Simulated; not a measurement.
Total energies of nido-2,3-C2B4H8 (C₂H₈B₄) from the program at PBE0-D4/def2-TZVP, gas phase (1 Eh = 27.2114 eV = 2625.5 kJ/mol). The reference geometry is relaxed at r2SCAN-D4/def2-SVP.

| state | geometry | energy (Eh) |
| --- | --- | --- |
| charge 0 singlet | reference | -180.26101 |
| charge 1 doublet | reference | -179.90745 |
| charge 1 doublet | relaxed at r2SCAN-D4/def2-SVP | -179.91708 |
| free C atom (triplet) | – | -37.80537 |
| free B atom (doublet) | – | -24.61828 |
| free H atom (doublet) | – | -0.50104 |

Question: Work out the vertical ionisation energy to the doublet.

Answer: E(charge 1 doublet) − E(charge 0 singlet) = -179.90745 − (-180.26101) = 0.35356 Eh = 9.62 eV. For comparison, −ε of the highest occupied level is 7.64 eV at this level, 1.98 eV less.

Question: How much does the charge 1 doublet relax, and what is the adiabatic ionisation energy?

Answer: Relaxation: -179.90745 − (-179.91708) = 0.00963 Eh = 0.26 eV. Adiabatic ionisation energy: 0.34393 Eh = 9.36 eV, without zero-point energy. 

Question: What is the binding energy per atom against free atoms?

Answer: Atoms: 2 × (-37.80537) + 4 × (-24.61828) + 8 × (-0.50104) = -178.09218 Eh. Binding: -178.09218 − (-180.26101) = 2.16883 Eh = 59.02 eV, or 4.22 eV for each of 14 atoms (no zero-point energy, no counterpoise term).

Timing: 3 timed runs behind this (PBE0-D4/def2-TZVP single point; inputs of 14 atoms) took 2.9 to 6.5 s of wall time each, on 4 threads of Arm Neoverse V1. Launch command: `dft run in.yaml --threads 4 --pin off --events-out ev --progress --plain --max-ram 4787MiB`. The hosts were shared, and the program was a development build.
